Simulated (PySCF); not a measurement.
Electrostatic solvation of a mixed set.

Level: CAM-B3LYP/def2-SVPD in PySCF, non-relativistic, each on one gas-phase PBE0-D3(BJ)/def2-SVP geometry that isn't relaxed in the solvent. The solvent is an IEF-PCM continuum (van der Waals radii × 1.2). Only the electrostatic response of the medium enters. Spin–orbit coupling is left out although an atom past zinc is present.

Question: Order them by E(solvent) − E(gas) in chloroform (ε = 4.711), most negative first (kJ/mol).
A. `[CH2:1]=[CH:2][C:3]1=[C:4]([B:5]([F:6])[F:7])[CH2:8][CH2:9]1` with C1–C2–C3–C4 -179°
B. `[H]/[N:1]=[CH:2]/[C:3]1=[CH:4][O:5][GaH2-:6][O+:7]=[CH:8]1` with N1–C2–C3–C4 180°
C. `C#Cc1cc(=S)cco1`

Answer: C (-25.0), B (-20.4), A (-9.1).

```csv
SMILES,charge,ΔE (kJ/mol),polarisation term (kJ/mol),HOMO shift (eV),dipole gas (D),dipole solvent (D),atoms,"lowest singlet, gas (eV)","lowest singlet, solvent (eV)"
C#Cc1cc(=S)cco1,0,-25.0,-30.6,-0.23,4.61,6.44,13,2.43,2.67
[H]/N=C/C1=C[O][GaH2-][O+]=C1,0,-20.4,-23.1,+0.13,2.86,3.56,14,4.28,4.26
C=CC1=C(B(F)F)CC1,0,-9.1,-9.9,+0.13,2.73,3.28,16,4.94,4.72
```

The polarisation term is half the interaction of the solute with the induced surface charges. Singlets are vertical TDDFT energies (frozen core, non-equilibrium response), the lowest in each medium.

Time and hardware: 6 timed runs behind this (TDDFT CAM-B3LYP/def2-SVPD; inputs of 13 to 16 atoms) took 69 s to 7.2 min of wall time each (median 1.9 min), on one thread of Arm Neoverse N1 (where recorded). Some hosts were shared with other jobs, which can slow a run.
